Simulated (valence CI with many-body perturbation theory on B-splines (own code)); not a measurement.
**Energy levels of Rg CVII**

Method: configuration interaction combined with many-body perturbation theory (CI+MBPT): three valence electrons over a frozen Dirac-Fock core [He], a basis of 11 s, 11 p, 9 d, 7 f, 5 g, 2 h, 1 i functions for each j, with the one-electron correlation potential Σ1, the two-electron term Σ2, the three-electron term Σ3, Breit, model QED; selected CI, second order for the rest (own B-spline code, finite nucleus).

No measured spectrum was set against this ion. As an estimate, large intervals hold to a few tenths of a per cent, small ones and those within an open d or f shell to about a per cent. The start configuration was taken from a lighter ion of the sequence.

Levels 1 to 45 of 99, with energies above the lowest level, (2s^2 2p1/2) J=1/2. "Leading %" is the weight of the configuration and term that name the level; weights of strongly mixed levels are sums over their largest components and can fall short. In the jj column 3d3/2^4 stands for four electrons in 3d with j = 3/2. Lifetimes count E1, E2, E3, M1 and M2 decay at the calculated energies, and are blank where another channel may lead or the interval is too uncertain; long ones can be off by a factor of two.

```
No.  Configuration  Term    J  E (Ry)  Leading %      g  Lifetime              Leading jj
  1         2s2 2p   2P°  1/2     0.0        100  0.527                2s^2 2p1/2 (100 %)
  2         2s 2p2    4P  1/2    37.5         46  1.884   20.2 ps      2s 2p1/2^2 (100 %)
  3         2s2 2p   2P°  3/2   799.6         99  1.247   75.4 fs       2s^2 2p3/2 (99 %)
  4         2s 2p2    4P  3/2   823.4         89  1.561   70.3 fs  2s 2p1/2 2p3/2 (100 %)
  5         2s 2p2    2D  5/2   825.9         66  1.230   3.50 ps  2s 2p1/2 2p3/2 (100 %)
  6         2s 2p2    2D  3/2   837.0         60  0.921    907 as  2s 2p1/2 2p3/2 (100 %)
  7         2s 2p2    2P  1/2   837.5         67  1.274    875 as  2s 2p1/2 2p3/2 (100 %)
  8            2p3   2P°  3/2   874.7         50  1.251   1.22 fs    2p1/2^2 2p3/2 (99 %)
  9         2s 2p2    4P  5/2  1625.5         66  1.369   3.61 fs      2s 2p3/2^2 (100 %)
 10         2s 2p2    2S  1/2  1640.4         67  1.859   1.14 fs      2s 2p3/2^2 (100 %)
 11         2s 2p2    2P  3/2  1640.6         56  1.124    586 as      2s 2p3/2^2 (100 %)
 12            2p3   4S°  3/2  1666.7         56  1.392    595 as   2p1/2 2p3/2^2 (100 %)
 13            2p3   2D°  5/2  1667.5        100  1.104    606 as   2p1/2 2p3/2^2 (100 %)
 14            2p3   2P°  1/2  1676.1        100  0.527    581 as   2p1/2 2p3/2^2 (100 %)
 15         2s2 3s    2S  1/2  2219.5         98  1.945    391 as          2s^2 3s (98 %)
 16         2s2 3p   2P°  1/2  2230.5         95  0.620   7.11 fs       2s^2 3p1/2 (95 %)
 17       2s 2p 3s   4P°  1/2  2241.8         87  2.337    424 as      2s 2p1/2 3s (99 %)
 18       2s 2p 3s   4P°  3/2  2244.0         56  1.449    391 as     2s 2p1/2 3s (100 %)
 19       2s 2p 3s   2P°  1/2  2249.9         96  0.549    453 as      2s 2p1/2 3s (98 %)
 20       2s 2p 3p    4D  1/2  2250.5         72  0.185    703 as  2s 2p1/2 3p1/2 (100 %)
 21       2s 2p 3p    4D  3/2  2252.5         38  1.003    266 as  2s 2p1/2 3p1/2 (100 %)
 22       2s 2p 3p    4P  1/2  2261.5         44  1.823    419 as   2s 2p1/2 3p1/2 (99 %)
 23         2p2 3s    4P  1/2  2285.5         44  1.948    466 as       2p1/2^2 3s (98 %)
 24         2p2 3p   2P°  1/2  2292.9         48  0.609    177 as    2p1/2^2 3p1/2 (98 %)
 25         2s2 3p   2P°  3/2  2466.9         98  1.296   4.55 fs       2s^2 3p3/2 (98 %)
 26         2s2 3d    2D  3/2  2473.4         98  0.762   90.8 as       2s^2 3d3/2 (98 %)
 27            2p3   2P°  3/2  2475.0         50  1.245    396 as         2p3/2^3 (100 %)
 28       2s 2p 3p    4P  3/2  2489.1         33  1.387   1.82 fs  2s 2p1/2 3p3/2 (100 %)
 29       2s 2p 3p    2D  5/2  2491.5         43  1.258   5.49 fs  2s 2p1/2 3p3/2 (100 %)
 30       2s 2p 3p    2D  3/2  2492.5         43  1.178    872 as  2s 2p1/2 3p3/2 (100 %)
 31       2s 2p 3p    2P  1/2  2492.9         44  1.358    495 as  2s 2p1/2 3p3/2 (100 %)
 32       2s 2p 3d   4F°  3/2  2494.6         64  0.588    305 as  2s 2p1/2 3d3/2 (100 %)
 33       2s 2p 3d   2F°  5/2  2497.0         40  0.939    595 as  2s 2p1/2 3d3/2 (100 %)
 34       2s 2p 3d   2P°  3/2  2498.5         29  1.055   81.4 as  2s 2p1/2 3d3/2 (100 %)
 35       2s 2p 3d   4D°  1/2  2499.0         51  0.467   74.1 as  2s 2p1/2 3d3/2 (100 %)
 36         2s2 3d    2D  5/2  2522.6         98  1.165    118 as       2s^2 3d5/2 (98 %)
 37         2p2 3p   2P°  3/2  2530.9         37  1.294    786 as    2p1/2^2 3p3/2 (97 %)
 38         2p2 3d    2D  3/2  2535.9         44  0.761    544 as    2p1/2^2 3d3/2 (98 %)
 39       2s 2p 3d   4P°  5/2  2544.0         33  1.280    118 as  2s 2p1/2 3d5/2 (100 %)
 40       2s 2p 3d   2F°  7/2  2546.4         44  1.175    119 as  2s 2p1/2 3d5/2 (100 %)
 41       2s 2p 3d   2F°  5/2  2547.6         43  1.051    117 as  2s 2p1/2 3d5/2 (100 %)
 42       2s 2p 3d   2P°  3/2  2548.2         39  1.149    116 as   2s 2p1/2 3d5/2 (99 %)
 43         2p2 3d    2D  5/2  2585.4         38  1.165    117 as    2p1/2^2 3d5/2 (98 %)
 44         2s2 4s    2S  1/2  2961.1         98  1.972    603 as          2s^2 4s (98 %)
 45         2s2 4p   2P°  1/2  2965.2         98  0.636   1.06 fs       2s^2 4p1/2 (98 %)
```

The ionisation energy to 2s2 1S_0 of the next ion comes out as 51966 eV. All 99 levels together are meant to be complete up to 3187.7 Ry.

Time and hardware: the run behind this took 1.9 min of wall time on one thread of Arm Neoverse V1. The host was shared with other jobs, which can slow a run.
